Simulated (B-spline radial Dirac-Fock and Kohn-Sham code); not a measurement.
**Neutral oganesson: differential elastic cross section for electrons at 500 eV**

Calculated with a radial atomic solver, using relativistic (Dirac) partial waves in the static field of the Dirac-Fock atom with Furness-McCarthy exchange, without polarisation or absorption potentials.

| θ (°) | dσ/dΩ (a₀²/sr) | Sherman function |
| --- | --- | --- |
| 0 | 211 | 0.000 |
| 1 | 208 | 0.000 |
| 2 | 197 | 0.001 |
| 3 | 180 | 0.001 |
| 5 | 138 | 0.002 |
| 7 | 95.3 | 0.002 |
| 10 | 48.2 | 0.001 |
| 15 | 12.7 | -0.014 |
| 20 | 2.82 | -0.088 |
| 25 | 1.20 | -0.105 |
| 30 | 1.82 | 0.043 |
| 40 | 1.87 | 0.169 |
| 50 | 0.258 | 0.534 |
| 60 | 0.256 | -0.475 |
| 70 | 0.861 | -0.196 |
| 80 | 0.473 | -0.146 |
| 90 | 0.0209 | 0.061 |
| 100 | 0.187 | -0.008 |
| 110 | 0.235 | -0.100 |
| 120 | 0.0376 | -0.671 |
| 130 | 0.156 | -0.056 |
| 140 | 0.315 | 0.026 |
| 150 | 0.0827 | 0.127 |
| 160 | 0.139 | 0.001 |
| 170 | 0.972 | -0.007 |
| 180 | 1.54 | 0.000 |

The total elastic cross section is 19.8 a₀², the first transport cross section 3.69 a₀² and the second, weighted with (3/2) sin²θ, 5.13 a₀². The mean deflection is ⟨1 − cos θ⟩ = 0.186, and 5.8 % of the collisions scatter beyond 90°.

On this grid of angles the cross section has minima near 25°, 60°, 90°, 120°, 150°, from interference among the few low partial waves with large phase shifts.
